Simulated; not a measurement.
Results of a calculation; reference values are marked as such.
All-electron atom: neutral lead in [Hg] 6p2. Code: a radial shooting solver on a logarithmic mesh with Libxc functionals. Model: scalar-relativistic Kohn-Sham, PBE, spin-unpolarised, spherical densities, point nucleus.

Local quantities along the radius. ELF = 1/(1 + alpha^2) is the electron localisation function; alpha = (tau - tau_W)/tau_unif compares the Pauli kinetic energy density with that of the uniform gas; -r V(r) is the screened charge that the Kohn-Sham potential presents (atomic units); s = |grad rho|/(2 (3 pi^2)^(1/3) rho^(4/3)) is the reduced gradient. tau is taken from the large components.

| r (bohr) | ELF | alpha | -r V(r) | s |
|---|---|---|---|---|
| 0.0008349 | 1.000 | 0.02125 | 81.61 | 1.010 |
| 0.0009797 | 1.000 | 0.02212 | 81.53 | 0.9264 |
| 0.001141 | 0.999 | 0.02316 | 81.44 | 0.8584 |
| 0.001338 | 0.999 | 0.02454 | 81.33 | 0.7979 |
| 0.001558 | 0.999 | 0.02619 | 81.20 | 0.7497 |
| 0.001829 | 0.999 | 0.02838 | 81.05 | 0.7078 |
| 0.002129 | 0.999 | 0.03104 | 80.89 | 0.6756 |
| 0.002498 | 0.999 | 0.03464 | 80.68 | 0.6492 |
| 0.002908 | 0.998 | 0.03910 | 80.46 | 0.6307 |
| 0.003413 | 0.998 | 0.04532 | 80.18 | 0.6178 |
| 0.003973 | 0.997 | 0.05330 | 79.88 | 0.6117 |
| 0.004662 | 0.996 | 0.06487 | 79.51 | 0.6116 |
| 0.005428 | 0.994 | 0.08038 | 79.11 | 0.6175 |
| 0.00637 | 0.989 | 0.1041 | 78.63 | 0.6302 |
| 0.007415 | 0.981 | 0.1376 | 78.10 | 0.6481 |
| 0.008702 | 0.965 | 0.1917 | 77.46 | 0.6722 |
| 0.01013 | 0.931 | 0.2722 | 76.78 | 0.6981 |
| 0.01189 | 0.858 | 0.4061 | 75.95 | 0.7230 |
| 0.01384 | 0.734 | 0.6016 | 75.07 | 0.7341 |
| 0.01624 | 0.558 | 0.8905 | 74.01 | 0.7147 |
| 0.01906 | 0.405 | 1.213 | 72.82 | 0.6432 |
| 0.02219 | 0.337 | 1.404 | 71.54 | 0.5262 |
| 0.02604 | 0.358 | 1.340 | 70.06 | 0.3910 |
| 0.03031 | 0.458 | 1.088 | 68.50 | 0.3041 |
| 0.03557 | 0.602 | 0.8123 | 66.70 | 0.2805 |
| 0.04141 | 0.706 | 0.6454 | 64.79 | 0.3100 |
| 0.0486 | 0.742 | 0.5889 | 62.58 | 0.3716 |
| 0.05657 | 0.698 | 0.6573 | 60.28 | 0.4368 |
| 0.06639 | 0.559 | 0.8875 | 57.65 | 0.4782 |
| 0.07729 | 0.403 | 1.216 | 54.96 | 0.4427 |
| 0.0907 | 0.351 | 1.361 | 51.94 | 0.3175 |
| 0.1056 | 0.447 | 1.112 | 48.94 | 0.2188 |
| 0.1239 | 0.619 | 0.7845 | 45.64 | 0.2240 |
| 0.1442 | 0.710 | 0.6394 | 42.35 | 0.3067 |
| 0.1693 | 0.670 | 0.7024 | 38.78 | 0.4236 |
| 0.1971 | 0.477 | 1.047 | 35.31 | 0.4922 |
| 0.2313 | 0.294 | 1.551 | 31.59 | 0.3857 |
| 0.2692 | 0.353 | 1.355 | 28.14 | 0.1930 |
| 0.3159 | 0.582 | 0.8470 | 24.57 | 0.1653 |
| 0.3678 | 0.708 | 0.6430 | 21.29 | 0.2629 |
| 0.4316 | 0.694 | 0.6642 | 18.06 | 0.4038 |
| 0.5065 | 0.549 | 0.9064 | 15.16 | 0.5371 |
| 0.5897 | 0.365 | 1.319 | 12.71 | 0.5723 |
| 0.692 | 0.326 | 1.437 | 10.45 | 0.4529 |
| 0.8056 | 0.477 | 1.046 | 8.609 | 0.3650 |
| 0.9453 | 0.637 | 0.7554 | 6.899 | 0.4077 |
| 1.101 | 0.654 | 0.7267 | 5.487 | 0.5136 |
| 1.291 | 0.571 | 0.8664 | 4.249 | 0.6391 |
| 1.503 | 0.458 | 1.087 | 3.310 | 0.7432 |
| 1.764 | 0.375 | 1.292 | 2.546 | 0.8202 |
| 2.054 | 0.356 | 1.344 | 1.999 | 0.8742 |
| 2.41 | 0.386 | 1.262 | 1.569 | 0.9470 |
| 2.806 | 0.419 | 1.177 | 1.260 | 1.060 |
| 3.293 | 0.416 | 1.186 | 1.010 | 1.247 |
| 3.834 | 0.358 | 1.338 | 0.8238 | 1.511 |
| 4.499 | 0.261 | 1.684 | 0.6652 | 1.925 |
| 5.237 | 0.164 | 2.256 | 0.5484 | 2.527 |
| 6.146 | 0.083 | 3.320 | 0.4620 | 3.553 |
| 7.155 | 0.034 | 5.299 | 0.3949 | 5.241 |
| 8.396 | 0.010 | 10.02 | 0.3110 | 8.544 |
| 9.775 | 0.002 | 21.67 | 0.2203 | 14.72 |
| 11.47 | 0.000 | 59.56 | 0.1351 | 28.56 |

On this mesh the ELF has minima near r = 0.022, 0.091, 0.23, 0.69, 2.1 bohr, which separate the shells, and maxima near 0.049 (0.74), 0.14 (0.71), 0.37 (0.71), 1.1 (0.65), 2.8 (0.42).

The calculation behind this took 0.18 s of wall time on one thread (processor not recorded).
